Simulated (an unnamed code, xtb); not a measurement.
**Two structures of C3H4BF**

We compare I, a singlet given by its coordinates, with II, `BCC#CF`, a singlet. Both are isolated molecules in the gas phase, relaxed with PBE-D3(BJ)/def2-SVP; the shapes shown needn't be the lowest conformers.

I (Å):

```json
{"atom": "C", "x (Å)": "-1.3931", "y (Å)": "0.0777", "z (Å)": "-0.4694"}
{"atom": "C", "x (Å)": "-0.9390", "y (Å)": "0.9627", "z (Å)": "-1.4616"}
{"atom": "C", "x (Å)": "-0.9535", "y (Å)": "0.9030", "z (Å)": "-2.7469"}
{"atom": "B", "x (Å)": "-1.5614", "y (Å)": "-0.5495", "z (Å)": "-2.1398"}
{"atom": "F", "x (Å)": "-0.5148", "y (Å)": "-0.5369", "z (Å)": "0.3489"}
{"atom": "H", "x (Å)": "-2.7633", "y (Å)": "-0.6253", "z (Å)": "-2.3483"}
{"atom": "H", "x (Å)": "-0.7947", "y (Å)": "-1.4892", "z (Å)": "-2.2410"}
{"atom": "H", "x (Å)": "-2.3637", "y (Å)": "0.2703", "z (Å)": "0.0236"}
{"atom": "H", "x (Å)": "-0.7791", "y (Å)": "1.4724", "z (Å)": "-3.6601"}
```

Close contacts (Å): C1–C2 1.40, C1–B4 1.79, C1–F5 1.35, C2–C3 1.29, C2–B4 1.77, C3–B4 1.69, C1–H8 1.11, C3–H9 1.09, B4–H6 1.22, B4–H7 1.22.

II (Å):

```tsv
atom	x (Å)	y (Å)	z (Å)
C	-1.0879	-0.2205	-2.1761
C	-1.1809	1.1212	-1.6135
C	-1.2901	2.2309	-1.1215
B	-1.7414	-1.4217	-1.4080
F	-1.3940	3.4104	-0.6118
H	-1.7658	-2.5071	-1.9599
H	-2.1697	-1.3106	-0.2762
H	-1.4046	-0.2424	-3.2453
H	-0.0153	-0.5492	-2.2430
```

Energies in hartree; the thermal terms are from PBE-D3(BJ)/def2-SVP harmonic frequencies (ideal gas, rigid rotor, one conformer each, 298.15 K, 1 atm) and include the zero-point energy:

```
                              I           II
E, CCSD(T)/def2-SVP  −240.470877  −240.460211
    E, MP2/def2-SVP  −240.411895  −240.400237
  E, MP2/def2-TZVPP  −240.855575  −240.840983
  zero-point energy     0.058847     0.056881
       H(298 K) − E     0.064869     0.064258
       G(298 K) − E     0.031334     0.027367
```

Task: Correct the CCSD(T) difference for the basis set by the MP2 change, then work out ΔE, ΔE₀, ΔH and ΔG for I → II in kcal/mol (1 Eh = 627.51 kcal/mol) and the equilibrium ratio [II]/[I].

Result: 1. Differences II − I: CCSD(T) +0.010666, MP2 in the small set +0.011658, MP2 in the large set +0.014592 Eh.
2. ΔE = +0.010666 + (+0.014592 − (+0.011658)) = +0.013600 Eh = +8.53 kcal/mol.
3. ΔE₀ = ΔE + ΔZPE = +0.013600 + (−0.001966) Eh = +7.30 kcal/mol.
4. ΔH = ΔE + (−0.000611) Eh = +8.15 kcal/mol.
5. ΔG = ΔE + (−0.003967) Eh = +6.04 kcal/mol, so ΔS = (ΔH − ΔG)/T = +29.6 J/(mol K).
6. kT = 0.9442 mEh, so K = [II]/[I] = exp(−ΔG/kT) = exp(−10.20) ≈ 3.7 × 10^−5.

Structure I is favoured at this temperature. An error of 1 kcal/mol in ΔG would change K by a factor of 5.4. HF/def2-SVP gave ΔE the other sign. Mirror images and further conformers aren't counted.

Other levels gave ΔE = +13.0 (PBE-D3(BJ)/def2-SVP); −8.8 (HF/def2-SVP); +7.3 (MP2/def2-SVP); +6.7 (CCSD(T)/def2-SVP) kcal/mol. The correlated steps freeze 5 core orbitals. Programs: unnamed code.

The unnamed code was a development build.
